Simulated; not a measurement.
Geometry optimisation, RKS B3LYP-D4/def2-SVP.

input.yaml

```yaml
crystal:
  periodic: [false, false, false]
  atoms:
    - { symbol: Sn, position_ang: [0.0, 0.0, 0.0] }
    - { symbol: O, position_ang: [0.0, 0.0, 2.31] }
    - { symbol: H, position_ang: [-0.9095, -0.2814, 2.6471] }
    - { symbol: Cl, position_ang: [2.2726, 0.0, -0.8025] }
    - { symbol: Cl, position_ang: [-1.1351, 1.9666, -0.8025] }
    - { symbol: Cl, position_ang: [-1.1351, -1.9666, -0.8025] }
    - { symbol: "N", position_ang: [1.2526, -1.9022, 0.7568] }
    - { symbol: H, position_ang: [0.8135, -2.8668, 0.7399] }
    - { symbol: H, position_ang: [2.245, -1.7777, 1.1079] }
    - { symbol: H, position_ang: [0.7553, -1.1469, 1.918] }
basis:
  gaussian: { orbitals: def2-SVP }
hamiltonian:
  xc: b3lyp
  dispersion: d4
relax:
  f_tol: 0.15
  max_steps: 25
  restrain:
    - { distance: [0, 6], at: 2.1, k: 30.0 }
    - { distance: [9, 1], at: 1.01, k: 30.0 }
    - { distance: [0, 1], at: 3.16, k: 30.0 }
    - { distance: [9, 6], at: 2.26, k: 30.0 }
```

Command:

```bash
$ dft run input.yaml --threads 4 --pin off --max-ram 5120MiB --backend cpu --events-out ev --progress --plain --runs-dir out
```

Problem. Where does it end, and by what steps?

Solution. It did not converge within its limit. The restraints hold the end off the free minimum. After 24 steps the energy has fallen by 2.490 eV (the restraints' own energy left out); Cl5 moved furthest, 1.71 Å. Parted: Sn1–O2 (2.31 → 3.16 Å). Joined: O2–H10 (1.43 → 0.99 Å).

```csv
step,energy less start (eV),largest force component (eV/Å),accepted
0,0.0000,4.198,yes
1,0.5067,2.716,yes
2,0.1577,1.951,yes
3,-0.7872,1.225,yes
4,-1.3989,0.853,yes
5,-1.6292,2.264,yes
6,-1.8053,1.564,yes
7,-1.9619,0.812,yes
8,-2.0919,0.824,yes
9,-2.0585,2.010,no
10,-2.1933,0.645,yes
11,-2.2303,0.603,yes
12,-2.2337,0.553,yes
13,-2.2284,0.958,yes
14,-2.2367,0.719,yes
15,-2.2415,0.713,yes
16,-2.2658,0.864,yes
17,-2.2501,1.612,no
18,-2.2825,0.853,yes
19,-2.2977,0.850,yes
20,-2.3203,1.071,yes
21,-2.3516,1.210,yes
22,-2.4224,0.950,yes
23,-2.4704,0.700,yes
24,-2.4901,0.790,yes
```

```xyz
10
Properties=species:S:1:pos:R:3
Sn 0.260 -0.660 -0.419
O 0.641 0.224 2.590
H -0.178 0.745 2.595
Cl 2.056 0.688 -1.117
Cl -1.538 0.710 0.280
Cl -0.576 -1.859 -2.277
N 0.727 -2.148 0.963
H 0.793 -3.041 0.464
H 1.660 -1.929 1.326
H 0.313 -0.705 2.666
```

Run time: 50 s on 4 threads of Intel(R) Xeon(R) 6975P-C (Granite Rapids), with other jobs on the host, peak memory 0.39 GiB.
